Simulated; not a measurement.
A set of 12 reactions (substitution), with CCSD(T)/CBS values in kJ/mol:

```tsv
reaction	ΔE
`C=C(C)CC(C)C` + H–F → `C=C(C)CF` + `CCC`	52.0
`FC(F)C(F)I` + HBr → `FC(Br)I` + `FCF`	42.3
`CCC#CCCCC` + `OC(O)O` → `COC(O)O` + `CCC#CCCC`	43.5
`CCCCS` + `CCC(C)C(=O)O` → `CCC(C)C(=O)OC` + `CCCS`	41.6
`CBC[SiH2]S` + `[F][Ti]([F])([F])[SH]` → `C[S][Ti]([F])([F])[F]` + `BC[SiH2]S`	59.4
`FC(F)C(F)I` + `OCO` → `OCOC(F)F` + `FCI`	-3.5
`OBS[CH](F)[AlH2]` + H–F → `F[CH](F)[AlH2]` + `OBS`	36.1
`CO/C=C(/N)O` + `B1[NH][AlH][SiH2]1` → `C[N]1B[SiH2][AlH]1` + `N/C(O)=C\O`	-7.5
`BN(CC=C)C(C)(C)C` + `[NH]=[V]([F])([F])[F]` → `CC(C)(C)[N]=[V]([F])([F])[F]` + `BNCC=C`	-70.5
`FC(F)C1CO1` + HCl → `FC(F)Cl` + `C1CO1`	44.9
`C=CBCI` + `O=CO` → `O=COCI` + `BC=C`	118.0
`CCCCCCN` + `C[NH][InH][Cl]` → `CC[N](C)[InH][Cl]` + `CCCCN`	18.8
```

Gas-phase electronic energies from the program, PBE0-D4/def2-TZVP geometries. CCSD(T)/CBS adds triple-zeta CCSD(T) − MP2 to the extrapolated MP2 energy (def2 sets, frozen cores). This one scheme is used for every species. Double bonds are as drawn, so ΔE can hold a change between cis and trans. DFT in def2-TZVPP. B3LYP here is the variant with VWN-RPA as its local correlation; programs differ in this. Elements past krypton have def2 core potentials. For Br, I, In, Ti, V outer-core shells are correlated without core-valence functions, which leaves a few kJ/mol of doubt a bond. Scalar relativity is left out up to krypton. One conformer a species, not always the lowest. Close contacts that the SMILES don't draw, and that count in the energies: Al···S 2.52 Å in `OBS[CH](F)[AlH2]`; Al···F 1.96 Å in `F[CH](F)[AlH2]`; I···B 2.67 Å in `C=CBCI`.

Problem. Give the mean, mean absolute and largest difference (level minus CCSD(T)/CBS, kJ/mol) for: PBE-D4, r2SCAN-D4, PBE0-D4, B3LYP-D4, ωB97X-V, PBE, r2SCAN, PBE0, B3LYP, HF/def2-TZVPP, CCSD(T)/def2-TZVPP, HF/def2-QZVPP, MP2/def2-QZVPP, MP2/CBS(def2). (Estimate.)

Solution. The program gave:
```json
{"level": "PBE-D4", "mean": "-4.1", "mean absolute": "4.9", "largest": "-16.3"}
{"level": "r2SCAN-D4", "mean": "-3.7", "mean absolute": "5.6", "largest": "-19.3"}
{"level": "PBE0-D4", "mean": "-1.4", "mean absolute": "3.5", "largest": "-12.6"}
{"level": "B3LYP-D4", "mean": "-6.3", "mean absolute": "7.3", "largest": "-20.4"}
{"level": "ωB97X-V", "mean": "-3.8", "mean absolute": "7.2", "largest": "-18.5"}
{"level": "PBE", "mean": "-7.0", "mean absolute": "7.4", "largest": "-28.8"}
{"level": "r2SCAN", "mean": "-4.7", "mean absolute": "6.4", "largest": "-23.6"}
{"level": "PBE0", "mean": "-4.0", "mean absolute": "5.7", "largest": "-23.9"}
{"level": "B3LYP", "mean": "-10.7", "mean absolute": "12.5", "largest": "-39.4"}
{"level": "HF/def2-TZVPP", "mean": "-10.7", "mean absolute": "16.8", "largest": "-45.5"}
{"level": "CCSD(T)/def2-TZVPP", "mean": "-0.9", "mean absolute": "2.9", "largest": "-6.8"}
{"level": "HF/def2-QZVPP", "mean": "-10.8", "mean absolute": "16.9", "largest": "-45.2"}
{"level": "MP2/def2-QZVPP", "mean": "0.2", "mean absolute": "5.7", "largest": "-24.2"}
{"level": "MP2/CBS(def2)", "mean": "0.6", "mean absolute": "6.9", "largest": "-25.9"}
```

The largest T1 diagnostic in the set is 0.029, for `[NH]=[V]([F])([F])[F]` (customary mark 0.02).

CCSD(T)/CBS is a level of theory with its own doubt, and the functionals carry their triple-zeta basis error, so these figures describe this set and don't rank the functionals.

Wall-clock times of runs on species here (2 to 25 atoms): PBE-D4/def2-TZVPP single point (46 runs), 0.2 to 14 s each on 2 to 4 threads, plus one NVIDIA H100 GPU for 9 of the runs; r2SCAN-D4/def2-TZVPP single point (46 runs), 0.5 to 16 s each on 2 to 4 threads, plus one NVIDIA H100 GPU for 9 of the runs; CCSD(T)/def2-QZVPP single point (6 runs), 0.75 s to 8 min each on 2 threads, plus one NVIDIA H100 GPU for one of the runs; wB97X-V/def2-TZVPP single point (46 runs), 0.4 to 20 s each on 2 to 4 threads, plus one NVIDIA H100 GPU for 9 of the runs; PBE0-D4/def2-TZVP relaxation (46 runs), 0.65 s to 1.7 min each on 2 to 4 threads, plus one NVIDIA H100 GPU for 9 of the runs; PBE0-D4/def2-TZVP vibrational analysis (34 runs), 1.2 s to 5.8 min each on 2 to 4 threads. They ran on various AMD EPYC, Arm Neoverse and Intel Xeon processors (where recorded). Some hosts and some GPUs were shared, and the program was a development build.
